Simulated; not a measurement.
Program: an electronic-structure code.

Input:

```yaml
crystal:
  periodic: [false, false, false]
  atoms:
    - { symbol: Ta, position_ang: [-0.158467, 0.013771, -0.120605] }
    - { symbol: Cl, position_ang: [2.271189, -0.50033, -0.189275] }
    - { symbol: O, position_ang: [0.045846, 0.089563, 1.738963] }
    - { symbol: H, position_ang: [0.482826, 0.065181, 2.605786] }
    - { symbol: F, position_ang: [-0.014292, -0.187359, -1.98865] }
    - { symbol: Cl, position_ang: [-1.892228, 1.53026, -0.255644] }
    - { symbol: "N", position_ang: [-1.015915, -1.725177, -0.060438] }
    - { symbol: H, position_ang: [-1.291477, -2.227546, 0.792069] }
    - { symbol: H, position_ang: [-1.268797, -2.243683, -0.912496] }
    - { symbol: F, position_ang: [1.099781, 1.876115, -0.42144] }
    - { symbol: H, position_ang: [1.907434, 1.264208, -0.413168] }
basis:
  gaussian: { orbitals: def2-SVP }
hamiltonian:
  xc: lda
neb:
  order_check: false
  images: 4
  f_tol: 0.03
  max_iterations: 8
  climbing: false
  final_atoms:
    - { symbol: Ta, position_ang: [-0.62021709, 0.19865915, -0.31889848] }
    - { symbol: Cl, position_ang: [3.02707468, 0.46183817, 1.29386057] }
    - { symbol: O, position_ang: [0.12367071, 0.16093483, 1.39321902] }
    - { symbol: H, position_ang: [1.04138154, 0.17936044, 1.79132936] }
    - { symbol: F, position_ang: [-0.82891039, 0.04875845, -2.18935828] }
    - { symbol: Cl, position_ang: [-2.42616716, 1.55855743, 0.06008851] }
    - { symbol: "N", position_ang: [-1.12210643, -1.67126918, -0.20205635] }
    - { symbol: H, position_ang: [-1.03359183, -2.24194207, 0.64684267] }
    - { symbol: H, position_ang: [-1.48551328, -2.19709446, -1.00739972] }
    - { symbol: F, position_ang: [1.16768532, 0.77427498, -0.85368683] }
    - { symbol: H, position_ang: [2.32259392, 0.68292526, 0.16116152] }
  initial_path:
    images:
      - { positions_ang: [[-0.158467, 0.013771, -0.120605], [2.271189, -0.50033, -0.189275], [0.045846, 0.089563, 1.738963], [0.482826, 0.065181, 2.605786], [-0.014292, -0.187359, -1.98865], [-1.892228, 1.53026, -0.255644], [-1.015915, -1.725177, -0.060438], [-1.291477, -2.227546, 0.792069], [-1.268797, -2.243683, -0.912496], [1.099781, 1.876115, -0.42144], [1.907434, 1.264208, -0.413168]] }
      - { positions_ang: [[-0.09637488, 0.00728852, -0.07452648], [2.4888065, -0.29658268, -0.15260293], [0.05250686, 0.07885779, 1.8483647], [0.21913698, -0.29859686, 2.518283], [-0.03499231, -0.13832094, -1.96654171], [-1.63474409, 1.77031865, -0.16690397], [-1.03877818, -1.78568144, -0.00025219], [-1.48406342, -2.15577767, 0.82218687], [-1.12056441, -2.3959382, -0.80368928], [0.92328279, 1.86633441, -0.67403321], [1.89168417, 1.30310142, -0.5751828]] }
      - { positions_ang: [[-0.03428277, 0.00080604, -0.02844795], [2.706424, -0.09283535, -0.11593086], [0.05916772, 0.06815258, 1.9577664], [-0.04455205, -0.66237473, 2.43078001], [-0.05569263, -0.08928288, -1.94443341], [-1.37726018, 2.0103773, -0.07816395], [-1.06164137, -1.84618588, 0.05993362], [-1.67664983, -2.08400934, 0.85230473], [-0.97233182, -2.54819341, -0.69488257], [0.74678458, 1.85655383, -0.92662641], [1.87593434, 1.34199484, -0.7371976]] }
      - { positions_ang: [[-0.12663278, 0.03778367, -0.06810665], [2.85760113, 0.09959828, 0.18069626], [0.07473266, 0.08242695, 1.8886176], [0.06715906, -0.63953884, 2.26788868], [-0.21861631, -0.04205939, -1.98457507], [-1.48404801, 2.01603678, -0.01501745], [-1.08287965, -1.83540431, 0.03160995], [-1.6250728, -2.08688855, 0.82325946], [-1.01567507, -2.5388757, -0.71386331], [0.76036544, 1.63618582, -1.01307578], [1.95896633, 1.22573829, -0.6223317]] }
      - { positions_ang: [[-0.37342493, 0.11822141, -0.19350257], [2.94233791, 0.28071822, 0.73727841], [0.09920169, 0.12168089, 1.64091831], [0.5542703, -0.2300892, 2.02960902], [-0.52376335, 0.00334953, -2.08696667], [-1.95510758, 1.7872971, 0.02253553], [-1.10249304, -1.75333675, -0.0852232], [-1.32933232, -2.16441531, 0.73505107], [-1.25059417, -2.36798508, -0.86063152], [0.96402538, 1.2052304, -0.93338131], [2.14078012, 0.95433178, -0.23058509]] }
      - { positions_ang: [[-0.62021709, 0.19865915, -0.31889848], [3.02707468, 0.46183817, 1.29386057], [0.12367071, 0.16093483, 1.39321902], [1.04138154, 0.17936044, 1.79132936], [-0.82891039, 0.04875845, -2.18935828], [-2.42616716, 1.55855743, 0.06008851], [-1.12210643, -1.67126918, -0.20205635], [-1.03359183, -2.24194207, 0.64684267], [-1.48551328, -2.19709446, -1.00739972], [1.16768532, 0.77427498, -0.85368683], [2.32259392, 0.68292526, 0.16116152]] }
  n_images: 5
```

Command:

```bash
$ dft run input.yaml --threads 4 --pin off --max-ram 5120MiB --backend cpu --events-out ev --progress --plain --runs-dir out
```

Task: Does this input run?

Result: The program refused the input.

```
Error: YAML parse error: error: line 45 column 3: unknown field `n_images`, expected one of images, spring, climbing, order_check, relax_end_points, f_tol, exx_force_gate, max_iterations, max_displacement, density_extrapolation, optimiser, initial_path, freeze_fraction, magnetization_jump, magnetization_bend, levels_near_fermi, parallel_images, constraints, final_atoms
  --> <input>:45:3
   |
43 |       - { positions_ang: [[-0.37342493, 0.11822141, -0.19350257], […
44 |       - { positions_ang: [[-0.62021709, 0.19865915, -0.31889848], […
45 |   n_images: 5
   |   ^ unknown field `n_images`, expected one of images, spring, climbing, order_check, relax_end_points, f_tol, exx_force_gate, max_iterations, max_displacement, density_extrapolation, optimiser, initial_path, freeze_fraction, magnetization_jump, magnetization_bend, levels_near_fermi, parallel_images, constraints, final_atoms
```

Cost: the LDA/def2-SVP path search behind this (11 atoms in its input) lasted 0.03 s of wall time on 4 threads of Arm Neoverse V1. The host was shared, so the time is rough. The program was a development build.
